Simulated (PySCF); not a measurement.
The PySCF input:
```python
from pyscf import gto, scf, mp

mol = gto.M(
    atom='''
C     1.171918   -0.138615    0.233356
C    -0.343595   -0.311089    0.153983
O    -1.030453    0.589011   -0.500555
H     1.620847   -0.948775    0.801442
H     1.595240   -0.123791   -0.768607
H     1.411591    0.810166    0.708457
H    -0.766361   -0.421270    1.188289
H    -0.587636   -1.330189   -0.249177
''',
    basis='def2-svp',
    charge=0,
    spin=1,
    verbose=3,
)

mf = scf.UHF(mol)
mf.kernel()

pt = mp.MP2(mf, frozen=3)
pt.kernel()
print('E(MP2) = %.10f' % pt.e_tot)
```

What does this run give for the nuclear repulsion energy, total energy, SCF-reference <S^2>, SCF-reference HOMO energy, MP2 correlation energy?


```yaml
nuclear_repulsion_energy: 75.1043 Eh
total_energy: -153.7686 Eh
SCF-reference <S^2>: 0.760
SCF-reference HOMO energy: -11.69 eV
MP2 correlation energy: -0.4294 Eh
```

These values belong to the state on which the SCF converged, which isn't shown to be the lowest.
